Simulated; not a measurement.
Consider the substitution at a C–O bond: `OC(O)O[SiH3]` + `BO` → `BOC(O)O` + `O[SiH3]`.

Program: an electronic-structure code. Geometries: PBE0-D4/def2-TZVP. ΔE: electronic, gas phase. CBS: MP2 limit from def2 TZ/QZ plus the TZ coupled-cluster correction, frozen cores. This one scheme is used for every species. DFT in def2-TZVPP. B3LYP here is the variant with VWN-RPA as its local correlation; programs differ in this. Each species was taken in one conformer, which may not be the lowest.

| level | ΔE (kJ/mol) | difference from CCSD(T)/CBS |
| --- | --- | --- |
| PBE-D4 | 5.9 | 0.4 |
| r2SCAN-D4 | 5.7 | 0.2 |
| PBE0-D4 | 6.2 | 0.7 |
| B3LYP-D4 | 6.5 | 1.0 |
| ωB97X-V | 6.8 | 1.3 |
| PBE | 4.0 | -1.5 |
| r2SCAN | 5.2 | -0.3 |
| PBE0 | 4.6 | -0.9 |
| SCS-MP2/def2-TZVPP | 6.0 | 0.5 |
| CCSD/def2-TZVPP | 6.0 | 0.5 |
| CCSD(T)/def2-TZVPP | 6.2 | 0.7 |
| HF/def2-QZVPP | 4.1 | -1.4 |
| MP2/def2-QZVPP | 5.7 | 0.2 |
| SCS-MP2/def2-QZVPP | 5.5 | 0.0 |
| HF/CBS(def2) | 4.1 | -1.4 |
| CCSD/CBS(def2) | 5.4 | -0.1 |
| CCSD(T)/CBS | 5.5 | 0 |

Largest T1 diagnostic among the species: 0.014.

CCSD(T)/CBS has its own doubt, a few kJ/mol and more with outer-core shells, so smaller differences from it don't rank the levels.

Wall times of runs on species here (5 to 11 atoms): PBE0-D4/def2-TZVPP single point (4 runs), 0.65 to 2.7 s each on 2 to 4 threads; CCSD(T)/def2-QZVPP single point, 37 s on 2 threads. They ran on Arm Neoverse V1 or Intel Xeon 6975P-C (where recorded). Some hosts were shared, and the program was a development build.
